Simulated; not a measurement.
Coulomb parameter of the 3d shell of the nickel ion Ni3+ in the model configuration [Ar] 3d5.5 4s1.5, as a second difference U = [E(n + 0.5) + E(n - 0.5) - 2 E(n)] / (0.5)^2 with all orbitals relaxed. "Bare": the charge of the atom changes with n. "Screened": the 4s shell takes up the change at fixed total charge, which measures U(3d,3d) + U(4s,4s) - 2 U(3d,4s). All-electron calculation, Dirac Kohn-Sham, PBE, spin-unpolarised, spherical densities, finite nucleus; open shells are shared between the two j in proportion to 2j + 1; Fermi nuclear charge, rms radius 3.7757 fm. Program: a radial shooting solver on a logarithmic mesh with Libxc functionals. Estimate both.

Answer. U(bare) = 21.875 eV, U(screened by 4s) = 5.907 eV.

Cost: 5 timed runs behind this took 0.09 s of wall time each, on one thread (processor not recorded).
